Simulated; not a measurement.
CH$_{7}$BClNSi (`BC[SiH](N)Cl`). Charge 0, multiplicity 1.

Z-matrix (Å, degrees):
```
C
Si 1 1.869
B 1 1.541 2 109.5
H 1 1.095 2 106.2 3 123.9
H 1 1.096 2 102.3 3 -120.7
Cl 2 2.079 1 107.6 3 -49.1
N 2 1.703 1 109.4 3 -173.2
H 2 1.478 1 113.1 3 66.7
H 3 1.198 1 120.0 2 -79.2
H 3 1.195 1 121.3 2 98.7
H 7 1.008 2 120.4 1 49.4
H 7 1.008 2 119.4 1 -166.8
```

(1) Give the diagnostics of a CCSD(T)/def2-TZVPP run (frozen core). (Best estimate.)

Answers

(1) The calculation gave: T1 = 0.0101, largest single amplitude 0.012, largest double 0.018, (T) share of the correlation energy 3.8 %, 9 CCSD cycles. The RHF solution is stable towards an unrestricted one. T1 lies under the customary mark of 0.02 for closed shells.
